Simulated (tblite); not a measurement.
Method: GFN2-xTB as coded in tblite; computed harmonic values from a numerical Hessian at the method's own geometry, unscaled. This tight-binding method is rough: wavenumbers can miss measured ones by several per cent, in bad cases by 10 to 20. Modes of hydrogen on phosphorus can be 10 to 20 % off. One conformer each. Thermal functions are those of the rigid rotor and harmonic oscillator, without mixing of conformers.

Question: Order these by their heat capacity Cp at 500 K, highest first (J/(mol K)).
A. `CSc1pcpc(C=O)p1`
B. `CN=P1(NC)C=CC=C1`
C. `C=CC1=C(C(=O)Cl)OC=C1`
D. `C#CP(CPCC)C(F)(F)F`
E. `C=CC(OCF)=C(F)F`
F. `s1c(ccc1)C[NH2+]C`

Answer: D (293.0), B (254.1), A (234.0), F (217.1), C (210.8), E (198.7).

```
            SMILES  atoms  mass (u)  symmetry number  modes under 300 cm⁻¹  ZPE (kJ/mol)  S translation (J/(mol K))  S rotation  S vibration      S     Cp
C#CP(CPCC)C(F)(F)F     20    200.01                1                    12         350.7                      185.7       138.8        328.4  652.9  293.0
  CN=P1(NC)C=CC=C1     20    142.07                1                     9         418.2                      181.4       129.0        228.0  538.5  254.1
   CSc1pcpc(C=O)p1     15    205.93                1                    11         227.4                      186.0       138.1        245.0  569.2  234.0
   C[NH2+]Cc1cccs1     18    128.05                1                     6         392.5                      180.1       127.3        170.9  478.3  217.1
 C=Cc1ccoc1C(=O)Cl     15    156.00                1                     6         263.6                      182.6       132.4        181.3  496.3  210.8
   C=CC(OCF)=C(F)F     14    138.03                1                     6         240.4                      181.1       128.8        180.8  490.6  198.7
```

Entropies and Cp are for 500 K and 1 bar.

Timing: 5 of the runs behind this (GFN2-xTB harmonic vibrations; inputs of 14 to 20 atoms) took 0.63 to 1.8 s of wall time each (median 0.75 s), on one thread of various Arm Neoverse and Intel Xeon processors. The hosts were shared with other jobs.
